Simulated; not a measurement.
The numbers below are computed, except where a source is named.
Charge is removed step by step from the 4s down level of Cm, starting from [Ar] 3d10 4s(up 1, down 1) 4p6 4d10 4f14 5s2 5p6 5d10 5f7 6s2 6p6 6d1 7s2. Level of theory: scalar-relativistic Kohn-Sham, PBE, spin-polarised, spherical densities, point nucleus; open shells are filled with parallel spins first (spin-orbit coupling, left out, can overturn this in heavy ions) (a radial shooting solver on a logarithmic mesh with Libxc functionals).

removed (e),E - E(0) (eV),eigenvalue (eV),E minus straight line (eV)
0,0.000,-1641.3,0.000
0.25,410.78,-1650.6,-3.571
0.5,823.91,-1660.1,-4.793
0.75,1239.4,-1669.7,-3.618
1,1657.4,-1679.6,0.000

Removing the whole electron costs 1657.4 eV by Delta-SCF, against 1641.3 eV from minus the eigenvalue at the starting occupation. Slater's transition state (half an electron removed) gives 1660.1 eV. Integrating minus the eigenvalue over the occupation (Janak's theorem) gives 1660.2 eV. In this scalar-relativistic scheme the density is built from large components alone, so the theorem holds only approximately. The mean slope of the eigenvalue, de/dn, is 38.3 eV per electron.

Run times: 5 timed runs behind this took 0.55 to 0.56 s of wall time each (median 0.55 s), on one thread (processor not recorded).
